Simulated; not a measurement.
Here is a job for the program.
Input:
```yaml
crystal:
  periodic: [false, false, false]
  atoms:
    - {symbol: C, position_ang: [1.52434303, 0.56093113, 0.31490785]}
    - {symbol: C, position_ang: [0.04453370, 0.87676947, 0.10016236]}
    - {symbol: S, position_ang: [-0.85537500, -0.67174547, -0.23650192]}
    - {symbol: H, position_ang: [-1.44275204, -0.78543274, 0.97497304]}
    - {symbol: H, position_ang: [-0.04239817, 1.42199110, -0.87086914]}
    - {symbol: H, position_ang: [2.05346159, 1.50095317, 0.52444131]}
    - {symbol: H, position_ang: [1.64604989, -0.08913262, 1.18939805]}
    - {symbol: H, position_ang: [2.05837829, 0.07334497, -0.52433387]}
basis:
  gaussian:
    orbitals: pc-2.json
total_charge: -1
magnetization: {spin_polarized: false}
correlation: {method: mp2}
```
The basis file holds pc-2 in the JSON format of the Basis Set Exchange.

Task: What total energy does the program with MP2/pc-2 give?

Result: -476.669579 Ha

Task: Estimate the number of basis functions that MP2/pc-2 returns for this input.

Result: 164

Task: Predict the MP2 correlation energy from MP2/pc-2.

Result: -0.5364 Eh

A gas-phase anion may not be bound at this level; its values then depend on the basis.
